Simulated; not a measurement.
Initial-state core-level shifts of neutral livermorium when its valence configuration changes from [Rn] 5f14 6d10 7s2 7p4. All-electron calculation, scalar-relativistic Kohn-Sham, PBE, spin-polarised, spherical densities, finite nucleus; open shells are filled with parallel spins first (spin-orbit coupling, left out, can overturn this in heavy ions); Fermi nuclear charge, rms radius 6.12 fm (estimated from 0.836 A^(1/3) + 0.57 fm). Program: a radial shooting solver on a logarithmic mesh with Libxc functionals. Shifts are changes of the shell-averaged eigenvalues in eV (positive: less bound); the change of the density at the nucleus, which sets a Mossbauer isomer shift, is in e/bohr^3, on a base of 5.917e+07.

[
 {"valence": "5f14 6d9 7s2 7p5", "3s": "-4.996", "3p": "-4.987", "4s": "-4.941", "6s": "-4.647", "density at nucleus": "+600"},
 {"valence": "5f13 6d10 7s2 7p5", "3s": "-16.578", "3p": "-16.580", "4s": "-16.063", "6s": "-9.530", "density at nucleus": "+1974"},
 {"valence": "5f14 6d10 7s1 7p5", "3s": "-2.335", "3p": "-2.335", "4s": "-2.344", "6s": "-2.300", "density at nucleus": "-3903"},
 {"valence": "5f13.5 6d9 7s2 7p5.5", "3s": "-13.273", "3p": "-13.265", "4s": "-12.961", "6s": "-9.402", "density at nucleus": "+1590"},
 {"valence": "5f14 6d9.5 7s2 7p4.5", "3s": "-2.503", "3p": "-2.499", "4s": "-2.476", "6s": "-2.336", "density at nucleus": "+301"},
 {"valence": "5f13 6d9.5 7s2 7p5.5", "3s": "-19.109", "3p": "-19.106", "4s": "-18.561", "6s": "-11.850", "density at nucleus": "+2282"},
 {"valence": "5f14 6d8 7s2 7p6", "3s": "-9.967", "3p": "-9.948", "4s": "-9.848", "6s": "-9.211", "density at nucleus": "+1197"},
 {"valence": "5f13.5 6d10 7s2 7p4.5", "3s": "-8.249", "3p": "-8.251", "4s": "-7.999", "6s": "-4.770", "density at nucleus": "+981"},
 {"valence": "5f14 6d10 7p6", "3s": "-4.599", "3p": "-4.599", "4s": "-4.616", "6s": "-4.520", "density at nucleus": "-7990"}
]

Time and hardware: 10 timed runs behind this took 0.39 to 0.47 s of wall time each (median 0.41 s), on one thread (processor not recorded).
